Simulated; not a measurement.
Program: an electronic-structure code. Geometries: PBE0-D4/def2-TZVP. ΔE: electronic, gas phase. CCSD(T)/CBS is the MP2 limit (def2-TZVPP, def2-QZVPP) plus CCSD(T) − MP2 in def2-TZVPP, frozen cores. This one scheme is used for every species. Each species was taken in one conformer, which may not be the lowest.

`N[B](N)[AlH2]` + `C[SiH3]` → `C[SiH2][B](N)[AlH2]` + NH₃  (formal exchange of groups at a B–N bond)

| species | MP2/def2-QZVPP energy (Eh) |
| --- | --- |
| `N[B](N)[AlH2]` | -379.78280 |
| `C[SiH3]` | -330.67167 |
| `C[SiH2][B](N)[AlH2]` | -653.93731 |
| NH₃ | -56.47584 |

Problem. Work out ΔE.

Solution. ΔE = (-653.93731) + (-56.47584) − (-379.78280) − (-330.67167) = 0.04132 Eh = +1.12 eV. CCSD(T)/CBS gives +1.06 eV.

Largest T1 diagnostic among the species: 0.013.

In def2-TZVPP, CCSD(T) changes the Hartree–Fock value by −0.25 eV (the triples alone add −0.04 eV) and MP2 changes it by −0.19 eV. From PBE to PBE0 (25 % exact exchange), in def2-TZVPP and without D4, ΔE moves by +0.04 eV. The D4 term adds −0.07 eV with B3LYP and −0.04 eV with PBE0; it sums over pairs of atoms, weighted by their polarisabilities, and B3LYP, whose exchange is more repulsive, gets the larger term.

B3LYP here is the variant with VWN-RPA as its local correlation; programs differ in this.

Wall times of runs on species here (4 to 14 atoms): PBE0-D4/def2-TZVPP single point (4 runs), 0.46 to 2.6 s each; CCSD(T)/def2-TZVPP single point (4 runs), 1.6 s to 3.6 min each. They ran on 2 to 4 threads of various AMD EPYC and Arm Neoverse processors. The hosts were shared, so the times are rough. The program was a development build.
